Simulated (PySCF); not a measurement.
PySCF job for B(Cl)(NCO)(OH) (CHBClNO2), SMILES O=C=NB(O)Cl, PBE0/def2-TZVP. The structure is a stationary point at TPSSh-D3(BJ)/def2-SVP. This is a generated structure with no PubChem entry under its InChIKey; it may be hypothetical. One conformer was computed; it need not be the lowest.

```python
import numpy as np
from pyscf import gto, scf, dft, lo
from pyscf.data import radii
from pyscf.prop.polarizability import rks as pol

mol = gto.M(
    atom='''
    B     0.47937149   -0.61298502   -0.00000000
    Cl   -1.04394906   -1.54740582    0.00000000
    N     0.44104510    0.80373880   -0.00000000
    C     0.01265424    1.92804740   -0.00000000
    O    -0.34764754    3.04260000    0.00000000
    O     1.67253256   -1.24438098    0.00000000
    H     1.58795524   -2.20938407    0.00000000
    ''',
    basis='def2-TZVP',
    charge=0,
    spin=0,
    symmetry=True,
    max_memory=1600,
    verbose=4,
)
mf = dft.RKS(mol, xc='pbe0').density_fit(auxbasis='def2-universal-jkfit')
mf.grids.level = 3
mf.conv_tol = 1e-10
mf.max_cycle = 100
mf.kernel()
mf.analyze()

# [left out here: the lines that compute and print the populations, bond orders and multipoles]
```

It prints:

```
PySCF version 2.14.0

[INPUT] verbose = 4
[INPUT] num. atoms = 7
[INPUT] num. electrons = 52
[INPUT] charge = 0
[INPUT] spin (= nelec alpha-beta = 2S) = 0
[INPUT] symmetry True subgroup None
[INPUT] Mole.unit = angstrom
[INPUT] Symbol           X                Y                Z      unit          X                Y                Z       unit  Magmom
[INPUT]  1 B      0.479371490000  -0.612985020000   0.000000000000 AA    0.905880828025  -1.158373806261   0.000000000000 Bohr   0.0
[INPUT]  2 Cl    -1.043949060000  -1.547405820000   0.000000000000 AA   -1.972777811397  -2.924173203358   0.000000000000 Bohr   0.0
[INPUT]  3 N      0.441045100000   0.803738800000   0.000000000000 AA    0.833454447581   1.518846207687   0.000000000000 Bohr   0.0
[INPUT]  4 C      0.012654240000   1.928047400000   0.000000000000 AA    0.023913047915   3.643481541180   0.000000000000 Bohr   0.0
[INPUT]  5 O     -0.347647540000   3.042600000000   0.000000000000 AA   -0.656958638479   5.749680706602   0.000000000000 Bohr   0.0
[INPUT]  6 O      1.672532560000  -1.244380980000   0.000000000000 AA    3.160628472818  -2.351539246818   0.000000000000 Bohr   0.0
[INPUT]  7 H      1.587955240000  -2.209384070000   0.000000000000 AA    3.000800501668  -4.175130796277   0.000000000000 Bohr   0.0

nuclear repulsion = 235.997641845425
point group symmetry = Cs
symmetry origin: [-1.09022662e-09  1.81704433e-09  0.00000000e+00]
symmetry axis x: [ 1.00000000e+00 -1.05899511e-09  0.00000000e+00]
symmetry axis y: [1.05899511e-09 1.00000000e+00 0.00000000e+00]
symmetry axis z: [0. 0. 1.]
num. orbitals of irrep A' = 135
num. orbitals of irrep A" = 63
number of shells = 72
number of NR pGTOs = 301
number of NR cGTOs = 198
basis = def2-TZVP
ecp = {}


[settings echo left out]
init E= -729.710520756886
HOMO (A') = -0.349457528401542  LUMO (A") = -0.0701210368241743  gap/eV = 7.60113
cycle= 1 E= -728.620907444508  delta_E= 1.09  |g|= 0.935  |ddm|= 2.62
[...]
MO #149 (A" #47), energy= 3.73189598594071 occ= 0
MO #150 (A' #103), energy= 3.88695911904154 occ= 0
MO #151 (A' #104), energy= 3.97676951703007 occ= 0
MO #152 (A" #48), energy= 3.9835472726964 occ= 0
MO #153 (A' #105), energy= 4.01020014748905 occ= 0
MO #154 (A' #106), energy= 4.50483895020152 occ= 0
MO #155 (A" #49), energy= 4.56224614934038 occ= 0
MO #156 (A" #50), energy= 4.63381848898958 occ= 0
MO #157 (A' #107), energy= 4.69764350262105 occ= 0
MO #158 (A' #108), energy= 4.75215719255693 occ= 0
MO #159 (A' #109), energy= 4.78130726679922 occ= 0
MO #160 (A" #51), energy= 4.98945948968011 occ= 0
MO #161 (A" #52), energy= 5.12607148627236 occ= 0
MO #162 (A' #110), energy= 5.12616378684464 occ= 0
MO #163 (A' #111), energy= 5.19400709762618 occ= 0
MO #164 (A" #53), energy= 5.23323551273371 occ= 0
MO #165 (A' #112), energy= 5.3326577265412 occ= 0
MO #166 (A" #54), energy= 5.45105258896042 occ= 0
MO #167 (A" #55), energy= 5.49953371091789 occ= 0
MO #168 (A' #113), energy= 5.59145160165526 occ= 0
MO #169 (A" #56), energy= 5.59355644501469 occ= 0
MO #170 (A' #114), energy= 5.59744628875367 occ= 0
MO #171 (A" #57), energy= 5.70591181083612 occ= 0
MO #172 (A' #115), energy= 5.71160256690544 occ= 0
MO #173 (A' #116), energy= 5.81425827942172 occ= 0
MO #174 (A' #117), energy= 5.88699360881703 occ= 0
MO #175 (A' #118), energy= 6.08225361959751 occ= 0
MO #176 (A' #119), energy= 6.29719478242835 occ= 0
MO #177 (A" #58), energy= 6.29720392977631 occ= 0
MO #178 (A' #120), energy= 6.31829922580437 occ= 0
MO #179 (A" #59), energy= 6.41770192249502 occ= 0
MO #180 (A" #60), energy= 6.56206493846777 occ= 0
MO #181 (A' #121), energy= 6.63031831249764 occ= 0
MO #182 (A' #122), energy= 6.67515318761454 occ= 0
MO #183 (A" #61), energy= 6.68320005458851 occ= 0
MO #184 (A" #62), energy= 6.84094756598421 occ= 0
MO #185 (A' #123), energy= 6.84733429347464 occ= 0
MO #186 (A' #124), energy= 6.87383915472802 occ= 0
MO #187 (A' #125), energy= 7.1490408670152 occ= 0
MO #188 (A' #126), energy= 7.22189454246011 occ= 0
MO #189 (A' #127), energy= 7.31606391445165 occ= 0
MO #190 (A" #63), energy= 10.7729200505964 occ= 0
MO #191 (A' #128), energy= 10.8689942132781 occ= 0
MO #192 (A' #129), energy= 11.304525717795 occ= 0
MO #193 (A' #130), energy= 15.3541290223533 occ= 0
MO #194 (A' #131), energy= 24.0148855886584 occ= 0
MO #195 (A' #132), energy= 25.1094761398659 occ= 0
MO #196 (A' #133), energy= 33.0163812955291 occ= 0
MO #197 (A' #134), energy= 43.5796561284355 occ= 0
MO #198 (A' #135), energy= 44.2619665325502 occ= 0
 ** Mulliken pop on meta-lowdin orthogonal AOs  **
 ** Mulliken pop  **
pop of  0 B 1s            1.99968
pop of  0 B 2s            0.67104
pop of  0 B 3s            0.00815
pop of  0 B 4s            0.00046
pop of  0 B 5s            0.00093
pop of  0 B 2px           0.67385
pop of  0 B 2py           0.71164
pop of  0 B 2pz           0.51411
pop of  0 B 3px           0.01842
pop of  0 B 3py           0.01103
pop of  0 B 3pz           0.00327
pop of  0 B 4px           0.00176
pop of  0 B 4py           0.00224
pop of  0 B 4pz           0.00013
pop of  0 B 3dxy          0.00394
pop of  0 B 3dyz          0.00461
pop of  0 B 3dz^2         0.00186
pop of  0 B 3dxz          0.00411
pop of  0 B 3dx2-y2       0.00373
pop of  0 B 4dxy          0.00059
pop of  0 B 4dyz          0.00007
pop of  0 B 4dz^2         0.00020
pop of  0 B 4dxz          0.00026
pop of  0 B 4dx2-y2       0.00085
pop of  0 B 4f-3          0.00100
pop of  0 B 4f-2          0.00010
pop of  0 B 4f-1          0.00102
pop of  0 B 4f+0          0.00079
pop of  0 B 4f+1          0.00085
pop of  0 B 4f+2          0.00008
pop of  0 B 4f+3          0.00040
pop of  1 Cl 1s           1.99999
pop of  1 Cl 2s           1.99975
pop of  1 Cl 3s           1.82211
pop of  1 Cl 4s           0.00318
pop of  1 Cl 5s           0.00017
pop of  1 Cl 2px          1.99993
pop of  1 Cl 2py          1.99994
pop of  1 Cl 2pz          1.99994
pop of  1 Cl 3px          1.60220
pop of  1 Cl 3py          1.80584
pop of  1 Cl 3pz          1.86851
pop of  1 Cl 4px          0.00331
pop of  1 Cl 4py          0.00238
pop of  1 Cl 4pz          0.00106
pop of  1 Cl 5px          0.00016
pop of  1 Cl 5py          0.00015
pop of  1 Cl 5pz          0.00015
pop of  1 Cl 6px          0.00009
pop of  1 Cl 6py          0.00011
pop of  1 Cl 6pz          0.00004
pop of  1 Cl 3dxy         0.00732
pop of  1 Cl 3dyz         0.00079
pop of  1 Cl 3dz^2        0.00264
pop of  1 Cl 3dxz         0.00220
pop of  1 Cl 3dx2-y2      0.00344
pop of  1 Cl 4dxy         0.00014
pop of  1 Cl 4dyz         0.00007
pop of  1 Cl 4dz^2        0.00003
pop of  1 Cl 4dxz         0.00011
pop of  1 Cl 4dx2-y2      0.00031
pop of  1 Cl 4f-3         0.00051
pop of  1 Cl 4f-2         0.00013
pop of  1 Cl 4f-1         0.00007
pop of  1 Cl 4f+0         0.00008
pop of  1 Cl 4f+1         0.00018
pop of  1 Cl 4f+2         0.00005
pop of  1 Cl 4f+3         0.00018
pop of  2 N 1s            1.99992
pop of  2 N 2s            1.17919
pop of  2 N 3s            0.00585
pop of  2 N 4s            0.00105
pop of  2 N 5s            0.00010
pop of  2 N 2px           1.43197
pop of  2 N 2py           1.23700
pop of  2 N 2pz           1.41948
pop of  2 N 3px           0.00649
pop of  2 N 3py           0.00317
pop of  2 N 3pz           0.00426
pop of  2 N 4px           0.00088
pop of  2 N 4py           0.00153
pop of  2 N 4pz           0.00047
pop of  2 N 3dxy          0.00190
pop of  2 N 3dyz          0.00023
pop of  2 N 3dz^2         0.00178
pop of  2 N 3dxz          0.00063
pop of  2 N 3dx2-y2       0.00371
pop of  2 N 4dxy          0.00025
pop of  2 N 4dyz          0.00020
pop of  2 N 4dz^2         0.00015
pop of  2 N 4dxz          0.00006
pop of  2 N 4dx2-y2       0.00030
pop of  2 N 4f-3          0.00121
pop of  2 N 4f-2          0.00011
pop of  2 N 4f-1          0.00065
pop of  2 N 4f+0          0.00035
pop of  2 N 4f+1          0.00009
pop of  2 N 4f+2          0.00045
pop of  2 N 4f+3          0.00096
pop of  3 C 1s            1.99990
pop of  3 C 2s            0.79519
pop of  3 C 3s            0.01406
pop of  3 C 4s            0.00162
pop of  3 C 5s            0.00041
pop of  3 C 2px           0.85759
pop of  3 C 2py           0.91767
pop of  3 C 2pz           0.83231
pop of  3 C 3px           0.00692
pop of  3 C 3py           0.01764
pop of  3 C 3pz           0.00507
pop of  3 C 4px           0.00050
pop of  3 C 4py           0.00142
pop of  3 C 4pz           0.00013
pop of  3 C 3dxy          0.00513
pop of  3 C 3dyz          0.00610
pop of  3 C 3dz^2         0.00057
pop of  3 C 3dxz          0.00064
pop of  3 C 3dx2-y2       0.00389
pop of  3 C 4dxy          0.00030
pop of  3 C 4dyz          0.00026
pop of  3 C 4dz^2         0.00006
pop of  3 C 4dxz          0.00004
pop of  3 C 4dx2-y2       0.00021
pop of  3 C 4f-3          0.00194
pop of  3 C 4f-2          0.00036
pop of  3 C 4f-1          0.00165
pop of  3 C 4f+0          0.00057
pop of  3 C 4f+1          0.00028
pop of  3 C 4f+2          0.00061
pop of  3 C 4f+3          0.00261
pop of  4 O 1s            1.99995
pop of  4 O 2s            1.66234
pop of  4 O 3s            0.01010
pop of  4 O 4s            0.00055
pop of  4 O 5s            0.00008
pop of  4 O 2px           1.58202
pop of  4 O 2py           1.48494
pop of  4 O 2pz           1.56286
pop of  4 O 3px           0.00400
pop of  4 O 3py           0.00304
pop of  4 O 3pz           0.00384
pop of  4 O 4px           0.00037
pop of  4 O 4py           0.00041
pop of  4 O 4pz           0.00032
pop of  4 O 3dxy          0.00552
pop of  4 O 3dyz          0.00365
pop of  4 O 3dz^2         0.00270
pop of  4 O 3dxz          0.00038
pop of  4 O 3dx2-y2       0.00667
pop of  4 O 4dxy          0.00031
pop of  4 O 4dyz          0.00015
pop of  4 O 4dz^2         0.00019
pop of  4 O 4dxz          0.00001
pop of  4 O 4dx2-y2       0.00042
pop of  4 O 4f-3          0.00036
pop of  4 O 4f-2          0.00006
pop of  4 O 4f-1          0.00030
pop of  4 O 4f+0          0.00009
pop of  4 O 4f+1          0.00005
pop of  4 O 4f+2          0.00011
pop of  4 O 4f+3          0.00046
pop of  5 O 1s            1.99995
pop of  5 O 2s            1.57023
pop of  5 O 3s            0.00292
pop of  5 O 4s            0.00112
pop of  5 O 5s            0.00004
pop of  5 O 2px           1.71322
pop of  5 O 2py           1.42177
pop of  5 O 2pz           1.74923
pop of  5 O 3px           0.00284
pop of  5 O 3py           0.00588
pop of  5 O 3pz           0.00168
pop of  5 O 4px           0.00059
pop of  5 O 4py           0.00052
pop of  5 O 4pz           0.00043
pop of  5 O 3dxy          0.00294
pop of  5 O 3dyz          0.00027
pop of  5 O 3dz^2         0.00330
pop of  5 O 3dxz          0.00220
pop of  5 O 3dx2-y2       0.00363
pop of  5 O 4dxy          0.00026
pop of  5 O 4dyz          0.00003
pop of  5 O 4dz^2         0.00038
pop of  5 O 4dxz          0.00014
pop of  5 O 4dx2-y2       0.00018
pop of  5 O 4f-3          0.00064
pop of  5 O 4f-2          0.00004
pop of  5 O 4f-1          0.00027
pop of  5 O 4f+0          0.00015
pop of  5 O 4f+1          0.00019
pop of  5 O 4f+2          0.00001
pop of  5 O 4f+3          0.00004
pop of  6 H 1s            0.61264
pop of  6 H 2s            0.00801
pop of  6 H 3s            0.00622
pop of  6 H 2px           0.00102
pop of  6 H 2py           0.00089
pop of  6 H 2pz           0.00139
 [note: PySCF takes these on meta-Lowdin orbitals]
 ** Mulliken atomic charges  **
charge of    0B =      0.35882
charge of    1Cl =     -0.12724
charge of    2N =     -0.30441
charge of    3C =      0.52434
charge of    4O =     -0.33624
charge of    5O =     -0.48511
charge of    6H =      0.36982
Dipole moment(X, Y, Z, Debye):  0.58724, -2.20086,  0.00000
Mulliken charges [ 0.2378 -0.1649 -0.1141  0.288  -0.2111 -0.3796  0.3439] spin [0. 0. 0. 0. 0. 0. 0.]
lowdin charges [-1.1773  0.521   0.2842 -0.2673  0.2004  0.2163  0.2226] spin [0. 0. 0. 0. 0. 0. 0.]
meta_lowdin charges [ 0.3588 -0.1272 -0.3044  0.5243 -0.3362 -0.4851  0.3698] spin [0. 0. 0. 0. 0. 0. 0.]
IAO charges [ 0.4235 -0.1276 -0.3798  0.5704 -0.3473 -0.5284  0.3892] spin [0. 0. 0. 0. 0. 0. 0.]
bond order B1-Cl2: Mayer 1.246, Wiberg (Lowdin) 2.046
bond order B1-N3: Mayer 1.176, Wiberg (Lowdin) 1.500
bond order B1-C4: Mayer 0.071, Wiberg (Lowdin) 0.363
bond order N3-C4: Mayer 2.074, Wiberg (Lowdin) 2.323
bond order N3-O5: Mayer 0.182, Wiberg (Lowdin) 0.276
bond order C4-O5: Mayer 2.125, Wiberg (Lowdin) 2.841
bond order B1-O6: Mayer 1.426, Wiberg (Lowdin) 2.052
bond order Cl2-O6: Mayer 0.019, Wiberg (Lowdin) 0.103
bond order N3-O6: Mayer -0.016, Wiberg (Lowdin) 0.105
bond order B1-H7: Mayer 0.031, Wiberg (Lowdin) 0.153
bond order O6-H7: Mayer 0.856, Wiberg (Lowdin) 0.928
dipole / D [ 0.5872 -2.2009  0.    ] traceless quadrupole (Buckingham) / D A [[-1.8626 -2.8629  0.    ]
 [-2.8629 -0.3899  0.    ]
 [ 0.      0.      2.2525]]
ESP charges [ 0.3308 -0.158  -0.2315  0.473  -0.3117 -0.5179  0.4153]
Isotropic polarizability 49.4245430069
Polarizability anisotropy 37.3492018003
 [note: both in bohr^3; this anisotropy is from the diagonal elements alone and omits the xy element, -4.05, so the full anisotropy is slightly larger]
```

The run converged.

Cost: roughly 40 core-seconds.
